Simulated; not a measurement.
Q: Coulomb parameter of the 3d shell of the scandium ion Sc+ in the model configuration [Ar] 3d1 4s1, as a second difference U = [E(n + 0.25) + E(n - 0.25) - 2 E(n)] / (0.25)^2 with all orbitals relaxed. "Bare": the charge of the atom changes with n. "Screened": the 4s shell takes up the change at fixed total charge, which measures U(3d,3d) + U(4s,4s) - 2 U(3d,4s). All-electron calculation, scalar-relativistic Kohn-Sham, PBE, spin-unpolarised, spherical densities, finite nucleus; Fermi nuclear charge, rms radius 3.5459 fm. Program: a radial shooting solver on a logarithmic mesh with Libxc functionals. Estimate both.

A: U(bare) = 11.020 eV, U(screened by 4s) = 2.158 eV, against the Slater integral F0(3d,3d) = 14.957 eV with frozen orbitals.

Cost: 5 timed runs behind this needed 0.1 to 0.11 s of wall time each (median 0.11 s), on one thread of Arm Neoverse N1. The hosts were shared, so the times are rough.
